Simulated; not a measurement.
The numbers below are computed, except where a source is named.
Charge is removed step by step from the 6p down level of the lawrencium ion Lr+, starting from [Hg] 5f14 6p(up 3, down 3) 7s2. Code: a radial shooting solver on a logarithmic mesh with Libxc functionals. Model: scalar-relativistic Kohn-Sham, PBE, spin-polarised, spherical densities, point nucleus.

removed (e),E - E(0) (eV),eigenvalue (eV),E minus straight line (eV)
0,0.000,-37.733,0.000
0.25,9.781,-40.666,-1.125
0.5,20.303,-43.660,-1.509
0.75,31.580,-46.707,-1.138
1,43.623,-49.804,0.000

Removing the whole electron costs 43.623 eV by Delta-SCF, against 37.733 eV from minus the eigenvalue at the starting occupation. Slater's transition state (half an electron removed) gives 43.660 eV. Integrating minus the eigenvalue over the occupation (Janak's theorem) gives 43.696 eV. In this scalar-relativistic scheme the density is built from large components alone, so the theorem holds only approximately. The mean slope of the eigenvalue, de/dn, is 12.1 eV per electron.

Timing: 5 timed runs behind this took 0.41 to 0.45 s of wall time each (median 0.45 s), on one thread (processor not recorded).
